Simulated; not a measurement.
Trial structure: H6S2Si2 (intended: SMILES [SiH3]S[SiH2]S), every atom displaced at random, sigma 0.10 A.

```xyz
10

Si     1.6428     0.2249     0.2061
S      0.5303    -1.4671    -0.5421
Si    -1.2301    -0.8830    -0.0693
S     -1.7092     0.7288    -1.3529
H      1.3076     1.4936    -0.5319
H      1.0970     0.3535     1.6559
H      3.1461     0.2224     0.3914
H     -1.4516    -0.3240     1.2476
H     -2.2260    -2.0951    -0.2018
H     -1.1069     1.7461    -0.8030
```
Charge 0, spin multiplicity 1.

Calculation: PBE0/def2-TZVP, restricted.

After 23 energy evaluations the energy has fallen by 1.11 eV and the intended bonds are there. The end point (C1): minimum.

Final geometry:
Distances (Å): Si1–S2 2.138, Si1–H5 1.487, Si1–H6 1.484, Si1–H7 1.482, S2–Si3 2.137, Si3–S4 2.132, Si3–H8 1.485, Si3–H9 1.480, S4–H10 1.344; angles (°): S2–Si1–H5 110.6, S2–Si1–H6 111.3, S2–Si1–H7 106.4, H5–Si1–H6 108.7, H5–Si1–H7 109.7, H6–Si1–H7 110.1, Si1–S2–Si3 97.6, S2–Si3–S4 115.1, S2–Si3–H8 108.1, S2–Si3–H9 107.5, S4–Si3–H8 110.2, S4–Si3–H9 104.5, H8–Si3–H9 111.5, Si3–S4–H10 94.6.

Another start of this set ends 0.041 eV lower at this level (same bonds; that end against this one: another conformation, S–Si–S–Si torsions 52° against 91°; C1). Bonds are judged by distance (1.2 times the sum of covalent radii, 1.32 for bridging hydrogen, 1.5 where pieces are held stiffly; atoms across a flat four-ring of two O, N, S or halogen bridges, and doubly bridged s-block atoms, are not joined).
